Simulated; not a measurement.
Born–Oppenheimer molecular dynamics of C$_{2}$H$_{6}$OSSi (11 atoms, charge 0, multiplicity 1). It starts at the highest image of a converged band. Of that band: Neighbouring images differ by up to 2.1 eV, so the band resolves the path poorly. A vibrational analysis at the climbing image gives one clearly imaginary mode, 1062i cm⁻¹: a first-order saddle point.

Method: RKS B3LYP/def2-SVP.

- ensemble: NVE (velocity Verlet)
- time step: 0.5 fs
- steps asked: 200
- starting velocities drawn for: 300 K
- seed: 6103

First frame:

```xyz
11
Properties=species:S:1:pos:R:3
C 0.479 0.016 1.882
C 0.263 0.325 0.590
O 0.661 1.477 0.034
Si -0.810 -1.036 -0.746
S -0.024 -0.113 -2.562
H 0.035 -0.882 2.316
H 1.115 0.643 2.514
H 0.626 1.385 -0.942
H -1.176 -0.044 0.384
H 0.106 -2.157 -0.412
H -1.211 0.330 -3.038
```

**Question.** What does the run give?

**Answer.** All steps were run.

```
steps done                                               : 200
time covered                                             : 100 fs
mean temperature over the second half                    : 1062 K
spread of the potential energy over the second half      : 9.9 meV per atom
mean potential energy of the second half above the start : -80.5 meV per atom
```

The conserved energy stayed within 0.14 meV per atom of its start (net change 0.012 meV per atom), so the integration is sound. The system heated up, since it started high on the potential surface and ran downhill. A run of 0.1 ps of so small a system gives no equilibrium averages. The orbitals stay closed-shell, which can raise the energy where a bond breaks towards radicals; this wasn't checked here.

**Question.** What happens to the structure?

**Answer.** The step under study would form C2–H9 and break Si4–H9. These pairs go: C2–H9 1.50 → 1.16 Å, Si4–H9 1.55 → 5.38 Å. In the last frame they stand as after the step (other bonds may differ from the relaxed reactants and products). Also parted: C2–Si4 2.19 → 5.04 Å. It ends as C2H4O + H2SSi. Pairs count as bonded within 1.25 times the sum of covalent radii (0.12 Å more for H–H). The details hang on the random start.

**Question.** How do temperature and energy run in time?

**Answer.** 
```
time (fs)  T (K)  potential energy less start (eV)  conserved less start (meV/atom)
      0.0    300                             0.000                             0.00
      8.0    188                             0.132                             0.08
     16.0    359                            -0.067                             0.10
     24.0    828                            -0.613                             0.08
     32.0    934                            -0.738                            -0.04
     40.0    970                            -0.779                             0.01
     48.0   1005                            -0.819                             0.07
     56.0   1178                            -1.022                            -0.02
     64.0   1112                            -0.944                             0.10
     72.0    931                            -0.734                             0.00
     80.0   1087                            -0.915                             0.08
     88.0   1078                            -0.905                            -0.06
     96.0    985                            -0.796                             0.11
```

Time of the run: 7.8 min on 2 threads of Arm Neoverse V2, on a shared host, peak memory 0.24 GiB.
